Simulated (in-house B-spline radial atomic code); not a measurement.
**RPA and G0W0 on PBE: Cn**

Configuration [Rn] 5f14 6d10 7s2, mean-field start PBE. Computed with a B-spline radial code for spherical atoms: all electrons, scalar-relativistic (spin-free one-electron X2C), finite nucleus, each spin shell either full or empty, empty states to l = 9 with an (l + 1/2)⁻⁴ tail; G0W0 by contour deformation at full frequency.

Without the two-electron picture change, the correlation of inner shells comes somewhat too large for so heavy an element.

Command:
```bash
python run_gw.py task.json out
```
Settings (radii: box in bohr, nucleus in fm):
```
Z                        112
electrons                112
configuration            [Rn] 5f14 6d10 7s2
hamiltonian              x2c
method                   pbe,pbe
lmax                     9
rms_radius               6.07159
spin_polarised           False
box_radius               40
intervals                71
ion_configuration        [Rn] 5f14 6d10 7s1
```

Time taken, with all properties: 10 s on 1 thread of Arm Neoverse V1, with other jobs on the host.

Energies (hartree):

| term | value |
| --- | --- |
| mean-field total | -47027.33486 |
| Hartree-Fock functional on these orbitals | -47009.87656 |
| direct second order | -12.679 |
| second-order exchange | 3.0254 |
| SOSEX correction | 2.8313 |

(1) What is the RPA correlation energy, and what remains with SOSEX?

Quasi-particle levels (eV):

| level | occupied | mean field | Σx - vxc | Σc | QP weight | G0W0 |
| --- | --- | --- | --- | --- | --- | --- |
| 6d | yes | -8.061 | -5.51 | ? | ? | ? |
| 7s | yes | -9.212 | -3.19 | -1.24 | 0.870 | -13.637 |
| 7p | no | -0.934 | 2.65 | -0.75 | 0.955 | 0.969 |

G0W0 = mean field + (Σx - vxc) + Σc, with Σc (partial-wave tail included) taken at the quasi-particle energy. Only the outer levels were computed. Levels of low weight are left out. An empty level above zero is unbound and depends on the box.

(2) Where does G0W0 put 6d?

## Answers

(1) RPA gives -11.017 hartree (-2.68 eV per electron); RPA + SOSEX gives -8.1859, and the second-order doubles -9.6539 hartree (no singles). RPA lacks exchange-type terms and so overcorrelates at short range.

(2) At -13.021 eV, with Σc = 0.55 eV and a quasi-particle weight of 0.811.
